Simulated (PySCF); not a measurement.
Diatomics of P with the halogens

HF with triple-zeta basis sets in PySCF, for the lowest determinant that a PBE0 search found; no spin–orbit coupling. De refers to high-spin ground-configuration atoms. A positive dipole means M(−)P(+).

```json
{"M": "F", "basis": "def2-TZVPPD", "reference": "UHF", "state (unpaired electrons)": "triplet (π ↑↑)", "Re (Å)": "1.570", "ωe (cm⁻¹)": "911", "De (eV)": "2.83", "μ (D)": "0.86"}
{"M": "Br", "basis": "def2-TZVPPD", "reference": "UHF", "state (unpaired electrons)": "triplet (π ↑↑)", "Re (Å)": "2.198", "ωe (cm⁻¹)": "435", "De (eV)": "1.51", "μ (D)": "0.93"}
{"M": "I", "basis": "def2-TZVPP", "reference": "UHF", "state (unpaired electrons)": "triplet (π ↑↑)", "Re (Å)": "2.411", "ωe (cm⁻¹)": "367", "De (eV)": "1.04", "μ (D)": "0.66"}
{"M": "At", "basis": "x2c-TZVPPall", "reference": "UHF", "state (unpaired electrons)": "triplet (π ↑↑)", "Re (Å)": "2.510", "ωe (cm⁻¹)": "336", "De (eV)": "0.81", "μ (D)": "0.34"}
```

The shortest bond is that of PF (1.570 Å), the longest that of PAt (2.510 Å). PF is bound most strongly (2.83 eV) and PAt least (0.81 eV).

The rows differ in basis set, which adds steps of its own.

Down a group the atoms grow and get heavier, so bonds lengthen and wavenumbers fall; this series shows no clear exception.

These are scalar-relativistic numbers at best; spin–orbit coupling would shift them, the dissociation energy most. Hartree–Fock leaves out correlation, which carries a large part of most bond energies and some tenths to 1 eV of ionisation energies. States were picked by a PBE0 search and need not be the measured ground states.
